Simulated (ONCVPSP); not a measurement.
Pseudopotential generation for Cr: ONCV, BLYP, scalar-relativistic.

* Element: chromium (Cr)
* Generator: ONCVPSP 4.0.1
* Type: optimised norm-conserving Vanderbilt (ONCV)
* Functional: BLYP
* Relativity: scalar-relativistic
* Frozen core: [Ne] 3s2
* Valence charge: 12
* Reference configuration: 3p6 3d5 4s0.5 4p0.5
* Partial waves: 4s: rc 2.40 bohr, ncon 3, nbas 7, qcut 2.1 1/bohr, 2 projectors, debl 1.9 Ha; 3p+4p: rc 1.65 bohr, ncon 4, nbas 7, qcut 9.6 1/bohr, 2 projectors; 3d: rc 1.80 bohr, ncon 4, nbas 9, qcut 9.3 1/bohr, 2 projectors, debl 1.9 Ha
* Local potential: polynomial inside 1.35 bohr (lpopt 5, dvloc0 1 Ha)
* Core correction: polynomial model core, fcfact 0.55

(1) Estimate the cutoffs (Ha) at which the residual kinetic energy of the hardest occupied pseudo-wave falls to 1 and 0.1 mHa per electron.

(2) Does the potential have ghost states?

(3) Which valence shell sets the plane-wave cutoff?

Results:

(1) 31 Ha and 35 Ha.

(2) No bound ghost flagged; GHOST(+) flagged for s at 28.6 eV.

(3) 3d: 31 Ha for 1 mHa per electron, against 27 Ha for 3p.

Its largest configuration-test error is -197 meV (3p5 3d5 4s1 4p0). 1 of 4 tests not solved or not reliable.

Cost: the ONCVPSP run behind this took 4.3 s of wall time on one thread (processor not recorded).
